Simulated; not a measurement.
Someone proposes this structure and relaxes it. H9Si4 (intended: SMILES [SiH2][SiH]([SiH3])[SiH3]), torsions set: Si3-Si2-Si4-H11 = 60 deg, Si4-Si2-Si3-H8 = 0 deg.

```xyz
13

Si     0.0649     2.4359     0.1570
Si    -0.0062     0.2327    -0.4758
Si    -1.8344    -1.0907     0.1332
Si     2.0150    -0.8172    -0.0016
H     -0.6792     3.4871    -0.5453
H     -0.1123     2.7729     1.5737
H     -0.0782     0.3487    -1.9568
H     -1.4997    -2.3896     0.7254
H     -2.6646    -1.3770    -1.0432
H     -2.6957    -0.3918     1.0927
H      2.1631    -2.0915    -0.7093
H      3.1746    -0.0064    -0.3763
H      2.1524    -1.1133     1.4263
```
Charge 0, spin multiplicity 2.

Problem. Describe the outcome of relaxing it with B3LYP (VWN5)/def2-TZVP, unrestricted as run.

Solution. After 24 energy evaluations the energy has fallen by 0.194 eV and the intended bonds are there. The end point (C1): minimum. The set torsions now read 56, -59°.

Final geometry:
```xyz
13

Si    -0.0332     2.4396    -0.0436
Si     0.0863     0.1863    -0.6549
Si    -1.8189    -1.0095     0.0605
Si     2.0614    -0.7814     0.1858
H     -1.1984     3.1648    -0.6175
H     -0.0020     2.6558     1.4274
H      0.1343     0.1307    -2.1426
H     -1.7513    -2.4273    -0.3782
H     -3.0491    -0.3977    -0.4994
H     -1.9032    -0.9769     1.5414
H      2.1367    -2.2136    -0.1969
H      3.2560    -0.0825    -0.3490
H      2.0811    -0.6886     1.6669
```

At the end point <S²> = 0.75. Bonds are judged by distance (1.2 times the sum of covalent radii, 1.32 for bridging hydrogen, 1.5 where pieces are held stiffly; atoms across a flat four-ring of two O, N, S or halogen bridges, and doubly bridged s-block atoms, are not joined).
